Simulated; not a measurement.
A set of 12 reactions (ligand exchange), with CCSD(T)/CBS values in kJ/mol:

```tsv
reaction	ΔE
`F[SiH2][CH2][GeH3]` + `CN[SiH3]` → `C[N]([SiH3])[GeH3]` + `C[SiH2]F`	-17.2
`O[SiH2]C(F)F` + `OCS` → `O[SiH2]OCS` + `FCF`	-152.8
`C/N=[CH]\[GeH3]` + `[OH][GeH2][F]` → `[F][GeH2][O][GeH3]` + `C=NC`	-56.1
`O[SiH]([SiH3])[TeH]` + `CCSS` → `CCSS[SiH3]` + `O[SiH2][TeH]`	-55.3
`CC(F)[SiH2]N` + `N[SiH](N)F` → `N[SiH2]N[SiH](N)F` + `CCF`	-94.9
`[SiH3]O[SiH2]Br` + CH₃OH → `CO[SiH2]O[SiH3]` + HBr	-7.3
`CO[SiH2][GeH3]` + CH₃SH → `CS[SiH2][GeH3]` + CH₃OH	23.5
`FC[SiH]([SiH3])Cl` + H₂S → `FC[SiH](S)Cl` + SiH₄	-60.8
`N=C([SiH3])[SiH3]` + `N1[SiH2]P1` → `[SiH3]N1[SiH2]P1` + `N=C[SiH3]`	-83.8
`CB(O)Br` + `CNC` → `CN(C)B(O)Br` + CH₄	-114.6
`N[SiH2][SiH2][SiH3]` + `[NH2][AlH][Cl]` → `[SiH3][NH][AlH][Cl]` + `N[SiH2][SiH3]`	-42.5
`O[SiH](F)N[SiH2]F` + `C[SiH](N)O` → `C[Si@H](O)N[Si@@H](O)F` + `N[SiH2]F`	-13.1
```

Calculated with an electronic-structure code (gas phase, PBE0-D4/def2-TZVP geometries, no zero-point term in ΔE). CCSD(T)/CBS adds triple-zeta CCSD(T) − MP2 to the extrapolated MP2 energy (def2 sets, frozen cores). This one scheme is used for every species. DFT in def2-TZVPP. B3LYP here is the variant with VWN-RPA as its local correlation; programs differ in this. Elements past krypton have def2 core potentials. For Br, Ge, Te outer-core shells are correlated without core-valence functions, which leaves a few kJ/mol of doubt a bond. Scalar relativity is left out up to krypton. One conformer a species, not always the lowest.

**Question.** Give the mean, mean absolute and largest difference (level minus CCSD(T)/CBS, kJ/mol) for: r2SCAN-D4, PBE0-D4, ωB97X-V, ωB97M-V, B2PLYP, r2SCAN, PBE0, B3LYP, HF/def2-TZVPP, SCS-MP2/def2-TZVPP, SCS-MP2/def2-QZVPP, HF/CBS(def2), MP2/CBS(def2), CCSD/CBS(def2). (Best estimate.)

**Answer.** Computed: 
```json
{"level": "r2SCAN-D4", "mean": "1.6", "mean absolute": "2.3", "largest": "7.2"}
{"level": "PBE0-D4", "mean": "4.1", "mean absolute": "5.9", "largest": "13.9"}
{"level": "ωB97X-V", "mean": "0.9", "mean absolute": "2.6", "largest": "-4.3"}
{"level": "ωB97M-V", "mean": "-0.3", "mean absolute": "2.3", "largest": "-4.2"}
{"level": "B2PLYP", "mean": "-0.8", "mean absolute": "2.5", "largest": "7.1"}
{"level": "r2SCAN", "mean": "2.2", "mean absolute": "2.5", "largest": "7.1"}
{"level": "PBE0", "mean": "5.8", "mean absolute": "6.8", "largest": "13.9"}
{"level": "B3LYP", "mean": "2.7", "mean absolute": "3.8", "largest": "8.7"}
{"level": "HF/def2-TZVPP", "mean": "-5.4", "mean absolute": "11.0", "largest": "-27.2"}
{"level": "SCS-MP2/def2-TZVPP", "mean": "-4.9", "mean absolute": "6.0", "largest": "-10.7"}
{"level": "SCS-MP2/def2-QZVPP", "mean": "-4.4", "mean absolute": "5.2", "largest": "-10.2"}
{"level": "HF/CBS(def2)", "mean": "-5.8", "mean absolute": "11.8", "largest": "-29.2"}
{"level": "MP2/CBS(def2)", "mean": "-3.8", "mean absolute": "4.5", "largest": "-9.6"}
{"level": "CCSD/CBS(def2)", "mean": "-0.1", "mean absolute": "1.4", "largest": "-3.3"}
```

The largest T1 diagnostic in the set is 0.015, for `N1[SiH2]P1` (customary mark 0.02).

CCSD(T)/CBS is a level of theory with its own doubt, and the functionals carry their triple-zeta basis error, so these figures describe this set and don't rank the functionals.

Wall times of runs on species here (2 to 15 atoms): PBE0-D4/def2-TZVPP single point (47 runs), 0.25 to 20 s each on 2 to 4 threads, plus one NVIDIA H100 GPU for 4 of the runs; wB97X-V/def2-TZVPP single point (47 runs), 0.45 to 31 s each on 2 to 4 threads, plus one NVIDIA H100 GPU for 4 of the runs; wB97M-V/def2-TZVPP single point (47 runs), 0.7 to 39 s each on 2 to 4 threads, plus one NVIDIA H100 GPU for 4 of the runs; CCSD(T)/def2-QZVPP single point (9 runs), 3.1 to 87 s each on 2 to 4 threads, plus one NVIDIA H100 GPU for 2 of the runs; PBE0-D4/def2-TZVP relaxation (47 runs), 0.6 s to 3 min each on 2 to 4 threads, plus one NVIDIA H100 GPU for 5 of the runs; PBE0-D4/def2-TZVP vibrational analysis (34 runs), 1.7 s to 9.5 min each on 2 to 4 threads, plus one NVIDIA H100 GPU for one of the runs. They ran on various AMD EPYC, Arm Neoverse and Intel Xeon processors (where recorded). Some hosts and some GPUs were shared, so the times are rough. The program was a development build.
